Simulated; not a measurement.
Correlation energies from several functionals, in hartree. Species: Rb [Kr] 5s1; Sr2+ [Kr]; Rf4+ [Rn] 5f14; Mc [Rn] 5f14 6d10 7s2 7p3. Calculated with a radial shooting solver on a logarithmic mesh with Libxc functionals: non-relativistic Kohn-Sham, PBE, spin-polarised, spherical densities, point nucleus. Every spin shell is full or empty, so the densities are truly spherical. Functionals are evaluated on that one density, not self-consistently.

functional       Rb     Sr2+     Rf4+       Mc
PW92        -3.3448  -3.3794  -11.044  -12.518
PBE         -1.7989  -1.8158  -6.6535  -7.6186
PBEsol      -2.0551  -2.0723  -7.3985  -8.4608
P86         -2.0494  -2.0652  -7.4388  -8.5161
PW91        -1.9509  -1.9713  -7.1181  -8.1368
OP (B88)    -1.7203  -1.7388  -5.5863  -6.3060
TPSS        -1.8008  -1.8192  -6.6501  -7.6107
revTPSS     -1.8280  -1.8446  -6.6931  -7.6634
SCAN        -1.7982  -1.8053  -6.7086  -7.6690

Cost: 4 timed runs behind this took 0.29 to 0.62 s of wall time each, on one thread (processor not recorded).
